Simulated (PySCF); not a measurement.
Compound: Ni(AsH3)2(CO)2, C₂H₆As₂NiO₂ (singlet state).
Structure used (PBE0-D3(BJ)/def2-SVP), in Å, numbered top down from 1:
```
atom  x, y, z in Å
Ni1   -0.5682    0.0287   -0.3937
As2   -0.4806   -0.0599    1.8924
H3     0.2165   -1.1839    2.6430
H4    -1.7601   -0.1370    2.7072
H5     0.1383    1.0468    2.7316
As6    1.6226    0.0090   -1.0464
H7     2.5568   -1.1473   -0.7264
H8     2.6186    1.0839   -0.6406
H9     1.9767    0.0561   -2.5218
C10   -1.3041    1.5522   -0.9031
O11   -1.8093    2.5122   -1.2724
C12   -1.3329   -1.4417   -1.0071
O13   -1.8438   -2.3712   -1.4407
```

The calculation used TDDFT B3LYP/def2-SVPD, vertical, gas phase, core orbitals frozen in the response in PySCF 2.14.0, density-fitted response routines. The B3LYP/def2-SVPD calculation is non-relativistic and has no spin–orbit coupling, an omission that weighs most on arsenic.

Transition dipole moments from the ground state, in atomic units and in the frame of the coordinates above (overall signs are arbitrary), for the states with f of 0.002 or more among the lowest 11:

```
state  E (eV)      μx      μy      μz
   S1   3.805   0.256   0.012  -0.308
   S3   4.118   0.064   0.011   0.159
   S4   4.199   0.001   0.237  -0.070
   S5   4.208  -0.511   0.005   0.577
   S6   4.343   0.668  -0.019   0.537
   S9   4.666  -0.052   0.163   0.041
  S11   4.729  -0.111  -0.004   0.174
```

Q: What oscillator strength does each state have?

A: f = (2/3) ΔE |μ|² with ΔE in hartree (27.2114 eV).

```csv
state,|μ|² (au),|μ| (D),f
S1,0.161,1.02,0.015
S3,0.030,0.44,0.003
S4,0.061,0.63,0.006
S5,0.594,1.96,0.061
S6,0.734,2.18,0.078
S9,0.031,0.45,0.004
S11,0.043,0.52,0.005
```

Q: What angle do the transition dipoles of S1 and S6 make?

A: |cos θ| = |μa·μb| / (|μa| |μb|) = 0.01, so θ ≈ 89° (taken between 0 and 90°, since the signs are arbitrary).

The TDDFT B3LYP/def2-SVPD run behind this (13 atoms in its input) took 58 s of wall time on one thread of AMD EPYC 9B45, with a peak memory of 1.2 GiB. The host was shared with other jobs, which can slow a run.
